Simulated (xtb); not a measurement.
Al₂Br₆, singlet, geometry from GFN2-xTB (such geometries of metal compounds can be far from the true shape).

The xtb input:
```
$ xtb mol.xyz --gfn 1 --alpb thf --json

# file mol.xyz
8

Al     1.76634901    -0.01574211    -0.03442948
Al    -1.73190687    -0.00335535    -0.00237179
Br     0.02320804     1.74316267    -0.03587560
Br     2.71911860     0.00299262     1.99039417
Br     2.66412373    -0.04103957    -2.08418245
Br     0.01112647    -1.76187084     0.01362717
Br    -2.64733679     0.03533373     2.03921336
Br    -2.66715611    -0.03558761    -2.03533780
```

Estimate the total energy that GFN1-xTB with ALPB(thf) in xtb 6.7.1 returns for this input.

-26.3391 Eh

What HOMO-LUMO gap does GFN1-xTB with ALPB(thf) give?

4.43 eV

What dipole moment does GFN1-xTB with ALPB(thf) give?

0.01 D

Give the partial charges in atom order at the level GFN1-xTB with ALPB(thf).

Al1 0.23, Al2 0.23, Br3 -0.07, Br4 -0.08, Br5 -0.08, Br6 -0.07, Br7 -0.08, Br8 -0.08
